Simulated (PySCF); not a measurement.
Np²⁺ (neptunium, charge +2) across methods

[Rn] 5f4 7p1, one real determinant (an excited configuration). All numbers are calculated (PySCF 2.14, the spin-free X2C one-electron Hamiltonian (Gaussian nucleus), in cc-pVDZ-X2C).

```csv
method,E (hartree),mean ε 6p β (eV),mean ε 5f α (eV),mean ε 7p α (eV),Σ⟨r²⟩ (bohr²),⟨S²⟩
PBE,-28771.12,-38.980,-21.351,-12.176,72.07,8.751
PBE0,-28770.43,-40.680,-23.261,-12.588,72.27,8.751
UHF,-28762.66335,-44.425,-28.154,-13.379,74.05,8.754
r2SCAN,-28770.41,-39.556,-21.744,-12.129,72.19,8.752
LDA,-28754.45,-39.317,-21.371,-12.174,71.83,8.751
```

⟨L²⟩ = 36.01 against 56 for a pure K term, so this real determinant mixes terms. Spin-orbit coupling, absent here, splits the open shell strongly.
